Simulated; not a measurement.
Task: The mean radii <r> (bohr) of the occupied orbitals of an atom or ion are listed with their occupations. Method: scalar-relativistic Kohn-Sham, LDA (Slater exchange, Perdew-Wang correlation), spin-polarised, spherical densities, finite nucleus; Fermi nuclear charge, rms radius of each element as measured or else 0.836 A^(1/3) + 0.57 fm; computed with a radial shooting solver on a logarithmic mesh with Libxc functionals.

| orbital | occ. | <r> |
|---|---|---|
| 1s down | 1 | 0.01281 |
| 1s up | 1 | 0.01281 |
| 2s up | 1 | 0.05374 |
| 2s down | 1 | 0.05374 |
| 2p up | 3 | 0.05066 |
| 2p down | 3 | 0.05066 |
| 3s up | 1 | 0.1388 |
| 3s down | 1 | 0.1388 |
| 3p up | 3 | 0.1439 |
| 3p down | 3 | 0.1439 |
| 3d up | 5 | 0.1312 |
| 3d down | 5 | 0.1312 |
| 4s up | 1 | 0.2991 |
| 4s down | 1 | 0.2991 |
| 4p up | 3 | 0.3240 |
| 4p down | 3 | 0.3240 |
| 4d up | 5 | 0.3353 |
| 4d down | 5 | 0.3352 |
| 4f up | 7 | 0.3276 |
| 4f down | 7 | 0.3275 |
| 5s up | 1 | 0.6137 |
| 5s down | 1 | 0.6123 |
| 5p up | 3 | 0.6931 |
| 5p down | 3 | 0.6911 |
| 5d up | 5 | 0.8057 |
| 5d down | 5 | 0.8036 |
| 6s up | 1 | 1.338 |
| 6s down | 1 | 1.351 |
| 6p up | 3 | 1.659 |
| 6p down | 3 | 1.694 |
| 5f up | 7 | 1.205 |
| 7s up | 1 | 3.413 |
| 7s down | 1 | 3.508 |

Name the element and its charge. Open shells, if any, are filled with parallel spins first.

Result: Z = 96, curium, charge +1: Cm+ in [Rn] 5f7 7s2. The 1s radius gives Z: for a bare nucleus <r> = (2 gamma + 1)/(2Z) with gamma = sqrt(1 - (Z/c)^2), 0.01264 bohr for Z = 96, and screening makes it slightly larger (0.01281 here). The occupations add up to 95, and the charge is Z minus that.

Run time: the run behind this took 0.32 s on one thread (processor not recorded).
